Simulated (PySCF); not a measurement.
Ga(F)(Cl)2(SH2) (Cl2FGaH2S), SMILES S.[Cl][Ga]([F])[Cl] (of its parts, which are bonded in the computed structure), neutral, multiplicity 1.

Geometry: B3LYP-D3(BJ)/def2-SVP. The geometry has at least one imaginary mode, so it is a saddle point at that level. The structure was generated by enumeration; whether it is a known compound was not checked.

All values below come from B3LYP-D3(BJ)/def2-SVP run with PySCF.

Frequencies are harmonic and unscaled.

```tsv
mode	ν (cm⁻¹)	IR (km/mol)	Raman (Å⁴/amu)	depolarisation	moving atoms (share of kinetic energy)
1	79i	19.3	0.9	0.75	H 97 %
2	73	0.1	0.5	0.75	Cl 44 %, S 42 %
3	83	0.8	0.7	0.73	Cl 34 %, S 29 %, F 26 %
4	123	5.3	2.0	0.74	Cl 67 %, Ga 25 %
5	166	36.2	1.8	0.52	F 43 %, S 20 %, Cl 18 %, Ga 17 %
6	170	18.4	1.1	0.75	F 67 %, Cl 22 %, Ga 11 %
7	196	36.3	1.2	0.03	S 55 %, Ga 40 %
8	381	21.7	12.1	0.09	Cl 83 %, Ga 12 %
9	445	73.3	4.1	0.75	Cl 56 %, Ga 38 %
10	480	19.7	6.0	0.75	H 89 %, S 8 %
11	517	8.8	10.0	0.75	H 90 %
12	691	63.1	3.3	0.09	F 77 %, Ga 23 %
13	1177	0.4	16.6	0.71	H 97 %
14	2664	12.9	124.8	0.09	H 97 %
15	2682	8.2	87.3	0.75	H 97 %
```
